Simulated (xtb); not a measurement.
xtb was given this input:
```
$ xtb mol.xyz --gfn 1 --opt --json

# file mol.xyz
6

Cl     2.24421392     0.60771011     0.06248510
C      0.92363038    -0.61608662     0.00000581
C     -0.26794880    -0.37679892     0.05143613
Cl    -0.89956844     1.42878891    -0.16506208
Cl    -1.46836855    -1.37314850    -0.21294539
H      1.33809969    -1.54681223     0.03204717
```

What does this run give for the HOMO-LUMO gap, total energy at the end of the optimisation?


The HOMO-LUMO gap is 4.09 eV and the total energy at the end of the optimisation is -17.4889 Eh.
